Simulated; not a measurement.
Program: an electronic-structure code.

Input file:

```yaml
crystal:
  lattice:
    - [5.824549, 0.0, 0.0]
    - [0.0, 5.824549, 0.0]
    - [0.0, 0.0, 5.824549]
  atoms:
    - { symbol: O, position: [0.75694064, 0.94466894, 0.79882599] }
    - { symbol: H, position: [0.71930437, 0.81462512, 0.88073086] }
    - { symbol: H, position: [0.71263678, 1.09986526, 0.9038662] }
    - { symbol: O, position: [0.65954673, 0.31720682, 0.99854523] }
    - { symbol: H, position: [0.81961742, 0.41600603, 0.95307688] }
    - { symbol: H, position: [0.55174156, 0.34824806, 0.87075818] }
    - { symbol: O, position: [0.52290211, 0.57921833, 0.45664956] }
    - { symbol: H, position: [0.58311974, 0.51098263, 0.30928538] }
    - { symbol: H, position: [0.55809419, 0.73685839, 0.44262414] }
    - { symbol: O, position: [0.01845014, 0.87286897, 0.45041344] }
    - { symbol: H, position: [-0.0983658, 0.90922098, 0.57301936] }
    - { symbol: H, position: [0.10062532, 0.74530324, 0.50687492] }
    - { symbol: O, position: [0.40217368, 1.04324812, 0.26383153] }
    - { symbol: H, position: [0.2373612, 1.00159798, 0.27547478] }
    - { symbol: H, position: [0.43121302, 1.13884326, 0.13205625] }
    - { symbol: O, position: [0.28340492, 0.23727628, 0.65593861] }
    - { symbol: H, position: [0.35758114, 0.22003643, 0.5052186] }
    - { symbol: H, position: [0.19071417, 0.09656852, 0.65481597] }
    - { symbol: C, position: [0.17614452, 0.67414372, 0.93626185] }
    - { symbol: O, position: [-0.01263443, 0.52860787, 0.84427693] }
    - { symbol: H, position: [0.11766241, 0.83706029, 0.88121496] }
    - { symbol: H, position: [0.0940396, 0.40366653, 0.7629634] }
    - { symbol: H, position: [0.22437907, 0.66230979, 1.11723428] }
    - { symbol: H, position: [0.32133601, 0.63367218, 0.81907824] }
basis:
  ecutwfc: 420.0
kpoints:
  mp_grid: { grid: [1, 1, 1] }
hamiltonian:
  xc: pbesol
scf:
  occupations: { method: fermi_dirac, width: 0.02 }
  lower_state_search: "off"
  max_iter: 80
md:
  timestep: 0.5
  n_steps: 25
  ensemble: langevin
  temperature: 350.0
  initial_velocities: maxwell_boltzmann
  seed: 55692
  friction: 0.02
```

Launched with:

```bash
$ dft run input.yaml --threads 1 --pin off --max-ram 3072MiB --backend cpu --events-out ev --progress --plain --runs-dir out
```

What does the program answer?

The program refused the input.

```
Error: YAML parse error: error: line 44 column 13: unknown variant `langevin`, expected one of nve, nve_milne, nvt_langevin, nvt_nose_hoover, npt_langevin
  --> <input>:44:13
   |
42 |   timestep: 0.5
43 |   n_steps: 25
44 |   ensemble: langevin
   |             ^ unknown variant `langevin`, expected one of nve, nve_milne, nvt_langevin, nvt_nose_hoover, npt_langevin
45 |   temperature: 350.0
46 |   initial_velocities: maxwell_boltzmann
```

The PBEsol dynamics run behind this (24 atoms in its input) lasted 0.02 s of wall time on one thread of Arm Neoverse V1. The host was shared, and the program was a development build.
